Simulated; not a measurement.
Molecule: BrCl, charge 0, multiplicity 3. SMILES of the parent species: ClBr
Coordinates optimised at B3LYP-D3(BJ)/def2-TZVP:
```
Cl
Br 1 2.5547
```
Charge 0, spin multiplicity 3. This triplet is an excited state; the ground state of BrCl is a closed-shell singlet.

Computed values are from the program. Cores are frozen in MP2, double hybrids, RPA and coupled cluster. Open shells: UHF or UKS. Spin-orbit coupling is left out. Frozen are the shells of the preceding noble gas and the d and f shells that filled before the atom's block. No relativistic terms. CBS(X,Y): correlation extrapolated as X^-3; Hartree-Fock from the larger set. The UHF solution in def2-SVPD, on which the dipole moment rests, is unstable (a saddle point in the orbitals); those in def2-TZVPPD and def2-QZVPPD are stable.

```
Property                                                                     Value
---------------------------  -----------------------------------------------------
atomisation energy De         6.6 kcal/mol at CCSD(T)/CBS(def2-TZVPPD,def2-QZVPPD)
total energy                 -3032.3523 Eh at CCSD(T)/CBS(def2-TZVPPD,def2-QZVPPD)
dipole moment                                          0.93 D at CCSD(T)/def2-SVPD
zero-point energy                 0.4 kcal/mol at B3LYP-D3(BJ)/def2-TZVP, harmonic
highest harmonic wavenumber                     256 cm⁻¹ at B3LYP-D3(BJ)/def2-TZVP
T1 diagnostic                                            0.039 at CCSD/def2-QZVPPD
```
